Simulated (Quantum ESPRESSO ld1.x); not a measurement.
Species: Hf IV. Configuration: [Xe] 4f14 5d1. Method: Dirac Kohn-Sham, revPBE, spin-unpolarised, spherical densities, point nucleus; open shells fill j = l - 1/2 first; computed with ld1.x of Quantum ESPRESSO 7.5.

Radial electron density D(r) = 4 pi r^2 rho(r):

r (bohr)   D(r) (e/bohr)
0.0009297          6.225
0.00125            9.833
0.001667           15.11
0.002224           22.75
0.002989           33.70
0.003987           47.63
0.005318           64.21
0.00715            81.81
0.009536           95.52
0.01272            101.4
0.0171             97.52
0.02281            90.43
0.03066            93.28
0.0409             112.1
0.05455            129.9
0.07334            121.6
0.09782            101.9
0.1305             109.0
0.1754             117.3
0.2339             82.26
0.312              58.99
0.4195             70.28
0.5595             56.93
0.7463             29.94
1.003              17.02
1.338              10.16
1.785              4.033
2.4               0.9298
3.201             0.1566
4.269            0.01843
5.739          0.0008719

D(r) has 4 maxima, at r = 0.0130, 0.0586, 0.163, 0.437 bohr, and minima at 0.0253, 0.106, 0.310 bohr, inside which lie 2.02, 11.15, 29.88 electrons.

The calculation behind this needed 1.2 s of wall time on one thread (processor not recorded).
